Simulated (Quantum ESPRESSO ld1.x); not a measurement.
Values are calculated unless marked as measured or tabulated.
All-electron atom: U71+ in [Ar] 3d3.

Code: ld1.x of Quantum ESPRESSO 7.5. Model: scalar-relativistic Kohn-Sham, LDA (Slater exchange, Perdew-Zunger correlation), spin-polarised, spherical densities, point nucleus; open shells are filled with parallel spins first.

Energy parts (eV):
total: -605829.8
kinetic: 737024.6
electron-nucleus: -1401478.5
Hartree: 65306.7
exchange-correlation: -6682.5

Orbitals (lengths in bohr, moments of r in powers of bohr; <r^-3> diverges for s and p1/2; r(90%) holds 90 % of the orbital's charge):
1s up: occ. 1; eigenvalue (eV) -121722; r(90%) 0.0253; <r^2> 0.0002614; <r^4> 1.953e-07
1s down: occ. 1; eigenvalue (eV) -121722; r(90%) 0.0253; <r^2> 0.0002614; <r^4> 1.953e-07
2s up: occ. 1; eigenvalue (eV) -27262.3; r(90%) 0.0889; <r^2> 0.003863; <r^4> 0.00002602
2s down: occ. 1; eigenvalue (eV) -27242.3; r(90%) 0.0889; <r^2> 0.003859; <r^4> 0.00002597
2p up: occ. 3; eigenvalue (eV) -23599.7; <r^-3> 48090; r(90%) 0.0866; <r^2> 0.003440; <r^4> 0.00002344
2p down: occ. 3; eigenvalue (eV) -23582.3; <r^-3> 48160; r(90%) 0.0865; <r^2> 0.003436; <r^4> 0.00002338
3s up: occ. 1; eigenvalue (eV) -10457.4; r(90%) 0.206; <r^2> 0.02279; <r^4> 0.0007684
3s down: occ. 1; eigenvalue (eV) -10433.0; r(90%) 0.206; <r^2> 0.02283; <r^4> 0.0007714
3p up: occ. 3; eigenvalue (eV) -9413.14; <r^-3> 13220; r(90%) 0.213; <r^2> 0.02374; <r^4> 0.0008605
3p down: occ. 3; eigenvalue (eV) -9389.40; <r^-3> 13170; r(90%) 0.213; <r^2> 0.02380; <r^4> 0.0008645
3d up: occ. 3; eigenvalue (eV) -8645.71; <r^-3> 1504; r(90%) 0.196; <r^2> 0.01897; <r^4> 0.0005984
3d down: occ. 0; eigenvalue (eV) -8616.29; <r^-3> 1501; r(90%) 0.196; <r^2> 0.01902; <r^4> 0.0006027

The highest occupied level is 3d up at -8645.7 eV. Summed over all electrons, <r^2> = 0.2740 bohr^2, which gives a Langevin (diamagnetic) susceptibility term of -0.217 x 10^-6 cm^3/mol. For comparison, the ionisation energy in NIST's Atomic Spectra Database is 8830 eV (theoretical). In exact Kohn-Sham theory the highest level is minus the ionisation energy; the functional's error, spin-orbit coupling or QED terms that a run lacks, the filling of open shells and the uncertainty of a tabulated value can all part the two.

Beside tabulated values, note that scalar-relativistic runs lack spin-orbit coupling.

Time and hardware: the run behind this took 0.64 s (wall time) on one thread (processor not recorded).
